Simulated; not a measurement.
# C38H44 rod of 8 cages (charge 0, multiplicity 1)

These are PBE0-D3(BJ)/def2-SVP // PBE-D3(BJ)/def2-SVP in values and carry that method's errors.

```json
{
 "HOMO": "-6.63 eV",
 "dipole_moment": "0.00 D",
 "LUMO": "1.37 eV",
 "HOMO–LUMO gap": "8.00 eV",
 "vertical ionisation energy (Delta-SCF)": "7.72 eV",
 "total_energy": "-40059.26 eV"
}
```

Bonds (Å): C1–C2 1.540, C1–C25 1.536, C1–H39 1.111, C1–H40 1.112, C2–C3 1.540, C2–C23 1.538, C2–H41 1.111, C3–C4 1.536, C3–H42 1.112, C3–H43 1.112, C4–C5 1.547, C4–C31 1.544, C4–H44 1.113, C5–C6 1.533, C5–C25 1.547, C5–H45 1.113, C6–C7 1.536, C6–H46 1.112, C6–H47 1.112, C7–C8 1.534, C7–C26 1.553, C7–C32 1.553, C8–C9 1.535, C8–H48 1.113, C8–H49 1.113, C9–C10 1.535, C9–C28 1.552, C9–C34 1.552, C10–C11 1.535, C10–H50 1.113, C10–H51 1.113, C11–C12 1.539, C11–C30 1.555, C11–C36 1.555, C12–C13 1.538, C12–H52 1.112, C12–H53 1.112, C13–C14 1.540, C13–C38 1.540, C13–H54 1.111, C14–C15 1.537, C14–H55 1.111, C14–H56 1.111, C15–C16 1.547, C15–C30 1.544, C15–H57 1.113, C16–C17 1.534, C16–C37 1.547, C16–H58 1.113, C17–C18 1.536, C17–H59 1.112, C17–H60 1.112, C18–C19 1.535, C18–C29 1.553, C18–C35 1.553, C19–C20 1.535, C19–H61 1.113, C19–H62 1.113, C20–C21 1.535, C20–C27 1.552, C20–C33 1.552, C21–C22 1.535, C21–H63 1.113, C21–H64 1.113, C22–C23 1.539, C22–C24 1.555, C22–C31 1.555, C23–H65 1.112, C23–H66 1.112, C24–C25 1.544, C24–C26 1.539, C24–H67 1.114, C25–H68 1.113, C26–C27 1.538, C26–H69 1.114, C27–C28 1.538, C27–H70 1.114, C28–C29 1.538, C28–H71 1.114, C29–C30 1.539, C29–H72 1.114, C30–H73 1.114, C31–C32 1.539, C31–H74 1.114, C32–C33 1.538, C32–H75 1.114, C33–C34 1.538, C33–H76 1.114, C34–C35 1.538, C34–H77 1.114, C35–C36 1.539, C35–H78 1.114, C36–C37 1.544, C36–H79 1.114, C37–C38 1.537, C37–H80 1.113, C38–H81 1.111, C38–H82 1.111. Angles (°): C2–C1–C25 109.6, C2–C1–H39 110.1, C2–C1–H40 110.1, C25–C1–H39 110.0, C25–C1–H40 110.0, H39–C1–H40 106.9, C1–C2–C3 109.3, C1–C2–C23 109.2, C1–C2–H41 109.7, C3–C2–C23 109.3, C3–C2–H41 109.7, C23–C2–H41 109.6, C2–C3–C4 109.6, C2–C3–H42 110.1, C2–C3–H43 110.1, C4–C3–H42 110.0, C4–C3–H43 110.0, H42–C3–H43 106.9, C3–C4–C5 110.6, C3–C4–C31 110.4, C3–C4–H44 109.8, C5–C4–C31 108.3, C5–C4–H44 108.9, C31–C4–H44 108.7, C4–C5–C6 110.4, C4–C5–C25 108.3, C4–C5–H45 109.0, C6–C5–C25 110.4, C6–C5–H45 109.7, C25–C5–H45 109.0, C5–C6–C7 110.8, C5–C6–H46 110.2, C5–C6–H47 110.2, C7–C6–H46 109.4, C7–C6–H47 109.4, H46–C6–H47 106.9, C6–C7–C8 111.7, C6–C7–C26 109.5, C6–C7–C32 109.5, C8–C7–C26 109.6, C8–C7–C32 109.6, C26–C7–C32 106.9, C7–C8–C9 111.7, C7–C8–H48 109.6, C7–C8–H49 109.6, C9–C8–H48 109.6, C9–C8–H49 109.6, H48–C8–H49 106.8, C8–C9–C10 111.7, C8–C9–C28 109.5, C8–C9–C34 109.5, C10–C9–C28 109.5, C10–C9–C34 109.5, C28–C9–C34 106.9, C9–C10–C11 111.8, C9–C10–H50 109.6, C9–C10–H51 109.6, C11–C10–H50 109.5, C11–C10–H51 109.5, H50–C10–H51 106.7, C10–C11–C12 111.5, C10–C11–C30 109.5, C10–C11–C36 109.5, C12–C11–C30 109.7, C12–C11–C36 109.7, C30–C11–C36 107.0, C11–C12–C13 110.7, C11–C12–H52 109.3, C11–C12–H53 109.3, C13–C12–H52 110.3, C13–C12–H53 110.3, H52–C12–H53 106.8, C12–C13–C14 109.2, C12–C13–C38 109.2, C12–C13–H54 109.6, C14–C13–C38 109.2, C14–C13–H54 109.7, C38–C13–H54 109.7, C13–C14–C15 109.6, C13–C14–H55 110.1, C13–C14–H56 110.1, C15–C14–H55 109.9, C15–C14–H56 110.0, H55–C14–H56 106.9, C14–C15–C16 110.6, C14–C15–C30 110.4, C14–C15–H57 109.8, C16–C15–C30 108.3, C16–C15–H57 108.9, C30–C15–H57 108.7, C15–C16–C17 110.4, C15–C16–C37 108.3, C15–C16–H58 109.0, C17–C16–C37 110.4, C17–C16–H58 109.7, C37–C16–H58 109.0, C16–C17–C18 110.8, C16–C17–H59 110.2, C16–C17–H60 110.2, C18–C17–H59 109.4, C18–C17–H60 109.4, H59–C17–H60 106.9, C17–C18–C19 111.8, C17–C18–C29 109.5, C17–C18–C35 109.5, C19–C18–C29 109.6, C19–C18–C35 109.6, C29–C18–C35 106.9, C18–C19–C20 111.7, C18–C19–H61 109.6, C18–C19–H62 109.6, C20–C19–H61 109.6, C20–C19–H62 109.6, H61–C19–H62 106.8, C19–C20–C21 111.7, C19–C20–C27 109.5, C19–C20–C33 109.5, C21–C20–C27 109.5, C21–C20–C33 109.5, C27–C20–C33 106.9, C20–C21–C22 111.8, C20–C21–H63 109.6, C20–C21–H64 109.6, C22–C21–H63 109.5, C22–C21–H64 109.5, H63–C21–H64 106.7, C21–C22–C23 111.6, C21–C22–C24 109.5, C21–C22–C31 109.5, C23–C22–C24 109.6, C23–C22–C31 109.6, C24–C22–C31 107.0, C2–C23–C22 110.7, C2–C23–H65 110.3, C2–C23–H66 110.3, C22–C23–H65 109.3, C22–C23–H66 109.3, H65–C23–H66 106.8, C22–C24–C25 109.6, C22–C24–C26 109.5, C22–C24–H67 108.2, C25–C24–C26 111.5, C25–C24–H67 109.1, C26–C24–H67 108.8, C1–C25–C5 110.6, C1–C25–C24 110.4, C1–C25–H68 109.8, C5–C25–C24 108.3, C5–C25–H68 108.9, C24–C25–H68 108.7, C7–C26–C24 109.7, C7–C26–C27 109.6, C7–C26–H69 108.2, C24–C26–C27 111.4, C24–C26–H69 108.9, C27–C26–H69 108.9, C20–C27–C26 109.6, C20–C27–C28 109.6, C20–C27–H70 108.2, C26–C27–C28 111.4, C26–C27–H70 109.0, C28–C27–H70 109.0, C9–C28–C27 109.6, C9–C28–C29 109.6, C9–C28–H71 108.2, C27–C28–C29 111.4, C27–C28–H71 109.0, C29–C28–H71 109.0, C18–C29–C28 109.6, C18–C29–C30 109.7, C18–C29–H72 108.2, C28–C29–C30 111.4, C28–C29–H72 108.9, C30–C29–H72 108.9, C11–C30–C15 109.6, C11–C30–C29 109.5, C11–C30–H73 108.2, C15–C30–C29 111.5, C15–C30–H73 109.1, C29–C30–H73 108.8, C4–C31–C22 109.7, C4–C31–C32 111.5, C4–C31–H74 109.1, C22–C31–C32 109.5, C22–C31–H74 108.2, C32–C31–H74 108.8, C7–C32–C31 109.7, C7–C32–C33 109.6, C7–C32–H75 108.2, C31–C32–C33 111.4, C31–C32–H75 108.9, C33–C32–H75 108.9, C20–C33–C32 109.6, C20–C33–C34 109.6, C20–C33–H76 108.2, C32–C33–C34 111.4, C32–C33–H76 109.0, C34–C33–H76 109.0, C9–C34–C33 109.6, C9–C34–C35 109.6, C9–C34–H77 108.2, C33–C34–C35 111.4, C33–C34–H77 109.0, C35–C34–H77 109.0, C18–C35–C34 109.6, C18–C35–C36 109.8, C18–C35–H78 108.2, C34–C35–C36 111.4, C34–C35–H78 108.9, C36–C35–H78 108.9, C11–C36–C35 109.5, C11–C36–C37 109.6, C11–C36–H79 108.2, C35–C36–C37 111.5, C35–C36–H79 108.8, C37–C36–H79 109.1, C16–C37–C36 108.3, C16–C37–C38 110.7, C16–C37–H80 108.9, C36–C37–C38 110.4, C36–C37–H80 108.7, C38–C37–H80 109.8, C13–C38–C37 109.6, C13–C38–H81 110.1, C13–C38–H82 110.2, C37–C38–H81 109.9, C37–C38–H82 110.0, H81–C38–H82 106.9.
